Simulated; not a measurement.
The numbers below are computed, except where a source is named.
The protactinium ion Pa53+, 38 electrons, occupied as [Kr] 4d2. Code: a radial shooting solver on a logarithmic mesh with Libxc functionals. Model: Dirac Kohn-Sham, SOGGA, spin-unpolarised, spherical densities, point nucleus; open shells fill j = l - 1/2 first.

Normalised radial functions P(r) = r R(r) (large component), r in bohr:

r,4d3/2,5s1/2
0.001717,0.0006,0.2876
0.002501,0.0014,0.3462
0.003642,0.0032,0.3963
0.005348,0.0079,0.4171
0.007788,0.0193,0.3740
0.01134,0.0469,0.2273
0.01665,0.1131,-0.0537
0.02426,0.2541,-0.4036
0.03533,0.5225,-0.6229
0.05145,0.9291,-0.3919
0.07554,1.3042,0.3748
0.11,1.1249,0.8664
0.1602,-0.0713,0.0206
0.2352,-1.6884,-1.1612
0.3426,-1.9433,0.0278
0.499,-0.8343,1.7486
0.7268,-0.1121,0.9631
1.067,-0.0027,0.0952
1.554,0.0000,0.0012

4d3/2: eigenvalue -3084.0 eV, 1 radial node at r = 0.158 bohr, <r> = 0.305 bohr, 90 % of the charge inside 0.444 bohr. 5s1/2 (empty): eigenvalue -2153.9 eV, 4 radial nodes at r = 0.0157, 0.0638, 0.161, 0.341 bohr, <r> = 0.508 bohr, 90 % of the charge inside 0.705 bohr.

The run behind this took 0.1 s on one thread (processor not recorded).
